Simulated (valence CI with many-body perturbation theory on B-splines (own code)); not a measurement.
**E1 line list for Bh LXXVII**

Level of theory: configuration interaction combined with many-body perturbation theory (CI+MBPT): three valence electrons over a frozen Dirac-Fock core [Ar] 3d10, a basis of 11 s, 11 p, 10 d, 8 f, 5 g, 2 h functions for each j, with the one-electron correlation potential Σ1, the two-electron term Σ2, the three-electron term Σ3, Breit, model QED; selected CI, second order for the rest, scaled by the run's own slope (own B-spline code, finite nucleus).

No measured spectrum was set against this ion. As an estimate, large intervals hold to a few tenths of a per cent, small ones and those within an open d or f shell to about a per cent.

Lines 51 to 100 of 547 in falling wavelength, among levels below 2825.3 eV, chosen from the strongest by gf and those to the six lowest levels. Wavelengths and rates use the calculated energies. Electric multipoles are in the length gauge, E1 and E2 with the static RPA response of the core. Weak lines are less certain than strong ones. Lines between different terms over intervals too small for the method are left out, as are lines whose strength nearly cancels. Where a level lies close to another of its J and parity, the split of strength between their lines is uncertain. The highest levels of a list are the least certain.

Levels are named by their leading jj configuration (3d3/2^4 stands for four electrons in 3d with j = 3/2), which in mixed levels can hold well under half, so a name can repeat and another be missing. Letters in brackets count levels of one name in rising energy.

| λ vac (Å) | Upper | Lower | A (s⁻¹) | log gf | Branch % |
| --- | --- | --- | --- | --- | --- |
| 59.27 | (4p1/2 4p3/2 4f7/2) J=9/2 [b] | (4s 4p3/2 4f7/2) J=9/2 [a] | 5.74e+10 | -0.52 | 0.6 |
| 59.23 | (4p1/2^2 4d5/2) J=5/2 | (4s 4p1/2 4d5/2) J=7/2 | 1.40e+11 | -0.35 | 8.1 |
| 59.19 | (4p1/2 4p3/2 4f7/2) J=9/2 [a] | (4s 4p3/2 4f7/2) J=11/2 | 1.10e+11 | -0.24 | 0.8 |
| 59.14 | (4p1/2 4p3/2 4f5/2) J=7/2 [c] | (4s 4d3/2 4d5/2) J=9/2 | 1.08e+11 | -0.35 | 0.6 |
| 58.75 | (4p1/2 4p3/2^2) J=3/2 | (4s 4p3/2^2) J=5/2 | 1.06e+11 | -0.66 | 0.4 |
| 58.48 | (4p1/2 4p3/2 4d5/2) J=7/2 [a] | (4s 4p3/2 4d5/2) J=9/2 | 1.13e+11 | -0.33 | 0.8 |
| 58.24 | (4p1/2 4p3/2 4d5/2) J=5/2 [b] | (4s 4p3/2 4d5/2) J=7/2 [a] | 6.97e+10 | -0.67 | 0.4 |
| 58.22 | (4p1/2 4p3/2 4f5/2) J=5/2 [b] | (4s 4p3/2 4f5/2) J=7/2 [a] | 6.07e+10 | -0.73 | 0.3 |
| 58.06 | (4p1/2 4p3/2 4f7/2) J=11/2 | (4s 4p3/2 4f7/2) J=11/2 | 7.07e+10 | -0.37 | 0.7 |
| 58.04 | (4p1/2 4p3/2 4d5/2) J=7/2 [b] | (4s 4p3/2 4d5/2) J=7/2 [a] | 4.30e+10 | -0.76 | 0.4 |
| 58.04 | (4p1/2^2 4p3/2) J=3/2 | (4s 4p1/2 4p3/2) J=5/2 | 1.62e+11 | -0.49 | 1.9 |
| 57.96 | (4p1/2 4p3/2^2) J=5/2 | (4s 4p3/2^2) J=5/2 | 7.50e+10 | -0.64 | 0.4 |
| 57.10 | (4p1/2 4p3/2 4d5/2) J=9/2 | (4s 4p3/2 4d5/2) J=9/2 | 7.29e+10 | -0.45 | 0.8 |
| 57.04 | (4p1/2 4p3/2 4d3/2) J=5/2 [b] | (4s 4p3/2 4d3/2) J=7/2 | 1.23e+11 | -0.44 | 0.4 |
| 54.18 | (4p1/2^2 4p3/2) J=3/2 | (4s 4p1/2 4p3/2) J=3/2 [a] | 4.25e+10 | -1.13 | 0.5 |
| 51.78 | (4s 4p1/2 4d3/2) J=3/2 [a] | (4s 4p1/2 4p3/2) J=3/2 [b] | 5.23e+10 | -1.08 | 5.9 |
| 48.76 | (4s 4p1/2 4d3/2) J=5/2 | (4s 4p1/2 4p3/2) J=3/2 [b] | 1.53e+10 | -1.49 | 12.3 |
| 48.04 | (4s 4p1/2 4d3/2) J=3/2 [a] | (4s 4p1/2 4p3/2) J=5/2 | 1.82e+10 | -1.60 | 2.1 |
| 46.25 | (4p1/2 4d3/2 4d5/2) J=9/2 | (4p1/2 4p3/2 4d5/2) J=9/2 | 1.02e+11 | -0.48 | 4.1 |
| 45.56 | (4p1/2 4d3/2 4f5/2) J=9/2 | (4p1/2 4d3/2 4d5/2) J=9/2 | 7.88e+10 | -0.61 | 37.8 |
| 45.43 | (4s 4p1/2 4d3/2) J=5/2 | (4s 4p1/2 4p3/2) J=5/2 | 6.40e+10 | -0.93 | 51.5 |
| 45.36 | (4s 4p1/2 4d3/2) J=3/2 [a] | (4s 4p1/2 4p3/2) J=3/2 [a] | 1.72e+10 | -1.67 | 2.0 |
| 44.89 | (4s 4p1/2 4d3/2) J=1/2 | (4s 4p1/2 4p3/2) J=3/2 [b] | 5.84e+09 | -2.45 | 0.0 |
| 44.13 | (4s 4p1/2 4d3/2) J=3/2 [b] | (4s 4p1/2 4p3/2) J=3/2 [b] | 1.25e+10 | -1.83 | 0.0 |
| 43.03 | (4s 4p1/2 4d3/2) J=5/2 | (4s 4p1/2 4p3/2) J=3/2 [a] | 1.40e+09 | -2.63 | 1.1 |
| 43.03 | (4s^2 4d3/2) J=3/2 | (4s^2 4p3/2) J=3/2 | 3.60e+10 | -1.40 | 0.1 |
| 41.38 | (4s 4p1/2 4d3/2) J=3/2 [b] | (4s 4p1/2 4p3/2) J=5/2 | 7.07e+08 | -3.14 | 0.0 |
| 39.98 | (4s 4p1/2 4d3/2) J=1/2 | (4s 4p1/2 4p3/2) J=3/2 [a] | 1.85e+10 | -2.05 | 0.1 |
| 39.38 | (4s 4p1/2 4d3/2) J=3/2 [b] | (4s 4p1/2 4p3/2) J=3/2 [a] | 3.60e+10 | -1.47 | 0.1 |
| 39.21 | (4s 4d3/2 4f7/2) J=11/2 | (4s 4d3/2 4d5/2) J=9/2 | 6.98e+10 | -0.71 | 0.3 |
| 38.89 | (4s 4p3/2 4f7/2) J=7/2 [b] | (4s 4p3/2 4d5/2) J=5/2 [b] | 2.93e+11 | -0.27 | 1.5 |
| 38.76 | (4p1/2 4p3/2 4f7/2) J=7/2 [b] | (4p1/2 4p3/2 4d5/2) J=7/2 [b] | 1.00e+11 | -0.74 | 0.9 |
| 38.74 | (4p1/2 4p3/2 4f7/2) J=7/2 [a] | (4p1/2 4p3/2 4d5/2) J=5/2 [b] | 2.46e+11 | -0.35 | 1.7 |
| 38.58 | (4s 4d3/2 4f7/2) J=9/2 [a] | (4s 4p3/2 4f5/2) J=7/2 [a] | 1.16e+11 | -0.59 | 0.6 |
| 38.56 | (4p1/2 4p3/2 4f7/2) J=9/2 [b] | (4p1/2 4p3/2 4d5/2) J=7/2 [b] | 2.48e+11 | -0.26 | 2.6 |
| 38.51 | (4s 4d5/2 4f7/2) J=9/2 | (4s 4d5/2^2) J=9/2 | 2.08e+11 | -0.34 | 9.3 |
| 38.50 | (4s 4p3/2 4f7/2) J=3/2 | (4s 4p3/2 4d5/2) J=1/2 | 3.76e+11 | -0.48 | 23.5 |
| 38.45 | (4s 4d3/2 4f7/2) J=7/2 [a] | (4s 4p3/2 4f5/2) J=5/2 [a] | 9.77e+10 | -0.76 | 0.5 |
| 38.16 | (4p1/2 4p3/2 4f7/2) J=3/2 | (4p1/2 4p3/2 4d5/2) J=1/2 | 3.21e+11 | -0.55 | 3.2 |
| 38.07 | (4p1/2 4d5/2^2) J=7/2 | (4s 4d3/2 4d5/2) J=5/2 [b] | 1.07e+11 | -0.73 | 0.9 |
| 38.03 | (4s 4p3/2 4f7/2) J=9/2 [a] | (4s 4p3/2 4d5/2) J=7/2 [a] | 2.66e+11 | -0.24 | 13.9 |
| 38.00 | (4p1/2 4p3/2 4f7/2) J=5/2 [b] | (4p1/2 4p3/2 4d5/2) J=3/2 [b] | 3.08e+11 | -0.40 | 2.2 |
| 37.96 | (4s 4p3/2 4f7/2) J=7/2 [a] | (4s 4p3/2 4d5/2) J=7/2 [a] | 1.28e+11 | -0.65 | 1.8 |
| 37.78 | (4s 4d3/2 4f7/2) J=5/2 [b] | (4s 4d3/2 4d5/2) J=3/2 [b] | 2.90e+11 | -0.43 | 1.2 |
| 37.73 | (4s 4d3/2 4f7/2) J=3/2 | (4s 4d3/2 4d5/2) J=1/2 | 4.37e+11 | -0.43 | 1.8 |
| 37.67 | (4s 4d3/2 4f7/2) J=7/2 [b] | (4s 4d3/2 4d5/2) J=5/2 [b] | 2.34e+11 | -0.40 | 1.4 |
| 37.66 | (4s 4p1/2 4f7/2) J=7/2 [b] | (4s 4p1/2 4d5/2) J=5/2 [b] | 5.25e+11 | -0.05 | 78.3 |
| 37.63 | (4s 4p1/2 4f7/2) J=5/2 | (4s 4p1/2 4d5/2) J=3/2 | 6.48e+11 | -0.08 | 75.9 |
| 37.58 | (4s 4p3/2 4f7/2) J=5/2 [b] | (4s 4p3/2 4d5/2) J=3/2 [b] | 4.16e+11 | -0.28 | 2.0 |
| 37.50 | (4s 4p3/2 4f7/2) J=5/2 [a] | (4s 4p3/2 4d5/2) J=3/2 [a] | 4.53e+11 | -0.24 | 18.1 |

(1) How does gf follow from A for the line at 37.78 Å?

Answers

(1) gf = 1.4992 × (2J+1)_upper × A / σ², with σ = 2646716 cm⁻¹ and 2J+1 = 6: gf = 0.372.

The run behind this needed 2.6 min of wall time on one thread of Arm Neoverse N1. The host was shared with other jobs, which can slow a run.
